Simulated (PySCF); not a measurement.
# Spinor energies of Lr⁶¹⁺ (lawrencium, charge +61)

Start: [Kr] 4d6; 4d3/2 filled at m_j = -3/2, -1/2, +1/2, +3/2; 4d5/2 filled at m_j = +3/2, +5/2. Calculated with PySCF 2.14 in an even-tempered Gaussian basis (16 s from 11 bohr⁻², ratio 2.8; 14 p from 14 bohr⁻², ratio 2.8; 9 d from 14 bohr⁻², ratio 2.8; 3 f from 56 bohr⁻², ratio 3): generalised Hartree-Fock with the X2C-1e Hamiltonian and a Gaussian nucleus; one run each with spin-orbit coupling (SO) switched off, then screened by Boettger's factors.

```tsv
spinor shell	electrons	ε, spin-free (eV)	ε, screened SO (eV)	weight of nominal j (screened SO)	rms radius, screened SO (bohr)
1s1/2	2	-157586.5	-157411.9	1.000	0.0127
2s1/2	2	-33851.3	-33791.9	1.000	0.0517
2p1/2	2	-27657.1	-32818.8	1.000	0.0427
3s1/2	2	-11443.0	-11420.9	1.000	0.131
3p1/2	2	-9729.4	-10983.0	1.000	0.124
3p3/2	4	-9729.4	-9303.6	1.000	0.145
3d3/2	4	-8477.7	-8663.1	1.000	0.124
3d5/2	6	-8477.7	-8337.8	1.000	0.130
4s1/2	2	-5225.1	-5216.6	1.000	0.274
4p1/2	2	-4606.9	-5034.0	1.000	0.268
4p3/2	4	-4606.9	-4458.2	1.000	0.304
4d3/2	4	-4132.4	-4188.0	0.999	0.286
4d5/2	2	-4132.4	-4081.5	0.999	0.295
```

**Question.** Where does 2p3/2 lie, and what is the 2p spin-orbit splitting (screened SO)?

**Answer.** At -25993.2 eV, 6825.5 eV above 2p1/2.

```
   quantity     spin-free   screened SO
E (hartree)  -34487.44199  -34685.64542
        M_J             4             4
       ⟨J²⟩        20.000        20.001
       ⟨L²⟩         6.000        14.197
       ⟨S²⟩         6.000         2.953
```

Each row is a mean over spinors that exchange with the open shell spreads, by up to 30.491 eV (4p3/2).

Breit and QED terms are absent; they matter most for the inner s and p1/2 levels.

Densities and radii are taken from the X2C orbitals without a picture-change correction, which distorts them close to the nucleus.

Without spin-orbit coupling the j labels of p, d and f shells carry no meaning; the spin-free column gives the mean over the occupied spinors of each nl shell.

Run times: of two timed runs behind this, the shorter needed 8.7 s of wall time and the longer 19 s, on one thread of Arm Neoverse V1. The hosts were shared with other jobs, which can slow a run. Work shared with other runs, such as the integrals, isn't counted.
